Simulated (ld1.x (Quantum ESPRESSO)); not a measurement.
# Plane-wave convergence, RRKJ potential for plutonium (Pu)

```json
{
  "Element": "Pu",
  "Generator": "ld1.x (Quantum ESPRESSO) 7.5",
  "Type": "norm-conserving RRKJ (Kleinman–Bylander form)",
  "Functional": "LDA (PZ)",
  "Relativity": "scalar-relativistic",
  "Frozen core": "[Xe] 4f14 5d10",
  "Valence charge": "16",
  "Reference configuration": "5f6 6s2 6p6 6d0 7s2 7p0",
  "Partial waves": "6s (bound): rc 2.20 bohr; 6p (bound): rc 2.25 bohr; 6d (bound, empty): rc 3.90 bohr; 5f (bound): rc 1.15 bohr",
  "Local potential": "all-electron potential smoothed inside 3.15 bohr (lloc = -1)",
  "Core correction": "a·sin(br)/r model core inside 0.54 bohr"
}
```

Occupied shells without a wave of their own: 7s. They enter only through the test configuration that unscreens the potential, and ld1.x also counts them in the model core charge.

The pseudo-atom Hamiltonian at the reference potential is diagonalised in spherical Bessel functions j_l(qr) that vanish at 20 bohr, with q² up to the cutoff. All-electron valence levels (Ry): 6s -3.6199, 7s -0.2971, 6p -1.6564, 7p -0.0755, 6d -0.1095, 5f -0.1562.

Q: How do the lowest levels (Ry) of each channel move with the cutoff, and are there ghosts?

A:

| cutoff (Ry) | s #1 | s #2 | s #3 | p #1 | p #2 | p #3 | d #1 | d #2 | f #1 | f #2 | Σ f·Δε (mRy) |
| --- | --- | --- | --- | --- | --- | --- | --- | --- | --- | --- | --- |
| 8 | -3.4536 | -0.3243 | -0.0019 | -1.6044 | -0.0726 | 0.0564 | -0.1084 | 0.0568 | 0.0977 | 0.2050 | 2171.0 |
| 15 | -3.5799 | -0.3255 | -0.0024 | -1.6255 | -0.0736 | 0.0560 | -0.1095 | 0.0566 | 0.0977 | 0.2049 | 1789.6 |
| 30 | -3.6195 | -0.3256 | -0.0024 | -1.6562 | -0.0745 | 0.0557 | -0.1095 | 0.0566 | 0.0976 | 0.2045 | 1525.5 |
| 45 | -3.6199 | -0.3256 | -0.0024 | -1.6564 | -0.0745 | 0.0557 | -0.1095 | 0.0566 | 0.0975 | 0.2030 | 1523.1 |
| 60 | -3.6199 | -0.3256 | -0.0024 | -1.6564 | -0.0745 | 0.0557 | -0.1095 | 0.0566 | 0.0967 | 0.1777 | 1518.3 |
| 90 | -3.6199 | -0.3256 | -0.0024 | -1.6564 | -0.0745 | 0.0557 | -0.1095 | 0.0566 | -0.1194 | 0.0982 | 221.2 |
| 140 | -3.6199 | -0.3256 | -0.0024 | -1.6564 | -0.0745 | 0.0557 | -0.1095 | 0.0566 | -0.1561 | 0.0982 | 1.2 |
| 200 | -3.6199 | -0.3256 | -0.0024 | -1.6564 | -0.0745 | 0.0557 | -0.1095 | 0.0566 | -0.1562 | 0.0982 | 0.4 |
| 400 | -3.6199 | -0.3256 | -0.0024 | -1.6564 | -0.0745 | 0.0557 | -0.1095 | 0.0566 | -0.1563 | 0.0982 | 0.0 |

Result: no extra level below or beside the all-electron valence levels (s, p, d, f tested); 10 mRy is reached at 120 Ry and 1 mRy at 160 Ry.

The potential misses its own reference levels by up to 0.4 eV. ld1.x takes every shell without a wave as core, so the model core holds the 7s electrons as well and exchange and correlation see them twice. This cancels in the reference configuration, but the file is broken for other ones, and its errors say nothing about a proper core correction. No test is counted, since the test run did not reproduce the reference configuration.

Time and hardware: the run behind this took 4.4 s of wall time on one thread (processor not recorded).
